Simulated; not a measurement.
Reactions of C2H6O2Si (`CC(=O)O[SiH3]`).

Calculated with an electronic-structure code (gas phase, PBE0-D4/def2-TZVP geometries, no zero-point term in ΔE). CCSD(T)/CBS is the MP2 limit (def2-TZVPP, def2-QZVPP) plus CCSD(T) − MP2 in def2-TZVPP, frozen cores. This one scheme is used for every species, atoms too. DFT in def2-TZVPP. B3LYP here is the variant with VWN-RPA as its local correlation; programs differ in this. Open shells (•) are unrestricted, without spin–orbit coupling. Spin–orbit coupling would lower the free atoms: a little for C, O, Si. def2 core potentials past Kr. Bonds to Ge, Se, Sn are less sure, by a few kJ/mol each and by 10 to 20 or more in all where they break to atoms, as the def2 sets lack core-valence functions. Scalar relativity is left out up to krypton. One conformer a species, not always the lowest.

```
                                                                  reaction  CCSD(T)/CBS(def2) (eV)
                      `CC(=O)O[SiH3]` + `C[SeH]` → `C[Se]C(C)=O` + silanol                    0.25
                     `CC(=O)O[SiH3]` + `OBCl` → `[SiH3]OBCl` + acetic acid                       ?
                             `CC(=O)O[SiH3]` + `BO` → `BOC(C)=O` + silanol                       ?
                        `CC(=O)O[SiH3]` → `O=CO[SiH3]` + `[CH2]` (triplet)                    4.84
                              `CC(=O)O[SiH3]` → `C[SiH3]` + carbon dioxide                    0.65
                                `CC(=O)O[SiH3]` → 2 C• + 6 H• + 2 O• + Si•                       ?
                                          `CC(=O)O[SiH3]` → `C1OC[SiH2]O1`                    0.99
                                 `CC(=O)O[SiH3]` + H₂ → `O=CO[SiH3]` + CH₄                   -0.38
      `CC(=O)O[SiH3]` + `C[SiH2][GeH3]` → `C[SiH](C)[GeH3]` + `O=CO[SiH3]`                   -0.11
`CC(=O)O[SiH3]` + `[NH2][SnH2][OH]` → `[OH][SnH2][NH][SiH3]` + acetic acid                    0.16
```

(1) Fill in the missing values. (Estimate.)

Largest T1 diagnostic: 0.018, for `O=C=O`.

Answers

(1) The program gave: `CC(=O)O[SiH3]` + `OBCl` → `[SiH3]OBCl` + acetic acid: -0.04 eV; `CC(=O)O[SiH3]` + `BO` → `BOC(C)=O` + silanol: +0.31 eV; `CC(=O)O[SiH3]` → 2 C• + 6 H• + 2 O• + Si•: +44.78 eV.

Wall-clock times of runs on species here (2 to 14 atoms): PBE0-D4/def2-TZVPP single point (20 runs), 0.05 to 4.2 s each on 2 to 4 threads, plus one NVIDIA H100 GPU for one of the runs; PBE0-D4/def2-TZVP relaxation (20 runs), 0.15 to 48 s each on 2 to 4 threads, plus one NVIDIA H100 GPU for one of the runs; CCSD(T)/def2-TZVPP single point (20 runs), 0.1 s to 4.7 min each on 2 to 4 threads, plus one NVIDIA H100 GPU for 2 of the runs; PBE0-D4/def2-TZVP vibrational analysis (17 runs), 0.15 s to 3.2 min each on 2 to 4 threads. They ran on various AMD EPYC and Arm Neoverse processors (where recorded). Some hosts and some GPUs were shared, and the program was a development build.
